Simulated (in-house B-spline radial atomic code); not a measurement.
Ionising Rn⁵⁺ with different functionals

Computed with a radial B-spline atomic code at the basis-set limit: four-component Dirac-Coulomb Hamiltonian, Fermi nucleus of rms radius 5.6915 fm, spin-restricted, spherical fractional occupations for the functionals. The ionisation energy is the difference of two self-consistent energies, [Xe] 4f14 5d10 6s2 6p1 → [Xe] 4f14 5d10 6s2, without Breit or QED terms; ε is the level of the shell that loses the electron (mean over j). The electron is taken from both j subshells in proportion to 2j + 1, so the result is a j average, not the step between ground levels.

Hybrids are left out here: with spherical fractional occupations of an open shell their exact exchange keeps a self-interaction that integer-occupation calculations don't have.

```json
{"method": "LDA VWN5", "rung": "LDA", "ΔSCF (eV)": "61.64", "-ε(6p) (eV)": "56.16"}
{"method": "relativistic LDA", "rung": "LDA", "ΔSCF (eV)": "61.58", "-ε(6p) (eV)": "56.09"}
{"method": "LDA PW92", "rung": "LDA", "ΔSCF (eV)": "61.64", "-ε(6p) (eV)": "56.15"}
{"method": "LDA exchange-only", "rung": "LDA", "ΔSCF (eV)": "60.21", "-ε(6p) (eV)": "54.72"}
{"method": "PBE", "rung": "GGA", "ΔSCF (eV)": "61.15", "-ε(6p) (eV)": "55.67"}
{"method": "PBEsol", "rung": "GGA", "ΔSCF (eV)": "61.18", "-ε(6p) (eV)": "55.74"}
{"method": "BLYP", "rung": "GGA", "ΔSCF (eV)": "61.27", "-ε(6p) (eV)": "55.73"}
{"method": "RPBE", "rung": "GGA", "ΔSCF (eV)": "?", "-ε(6p) (eV)": "?"}
{"method": "PW91", "rung": "GGA", "ΔSCF (eV)": "61.27", "-ε(6p) (eV)": "55.79"}
{"method": "BP86", "rung": "GGA", "ΔSCF (eV)": "61.29", "-ε(6p) (eV)": "55.86"}
{"method": "AM05", "rung": "GGA", "ΔSCF (eV)": "?", "-ε(6p) (eV)": "?"}
{"method": "OLYP", "rung": "GGA", "ΔSCF (eV)": "60.92", "-ε(6p) (eV)": "55.44"}
```

(1) What does RPBE give?

(2) What does AM05 give?

(3) How do they compare with the NIST value?

Answers

(1) ΔSCF 60.97 eV, and -ε(6p) = 55.50 eV.

(2) ΔSCF 61.16 eV, and -ε(6p) = 55.72 eV.

(3) NIST lists 64 eV ± 2 (tabulated theory, ground level to ground level). Errors run from -3.79 to -2.36 eV; all lie within about twice that uncertainty, so the table can't rank the methods.

Cost: 12 timed runs behind this took 2.3 to 2.9 s of wall time each (median 2.4 s), on one thread (processor not recorded).
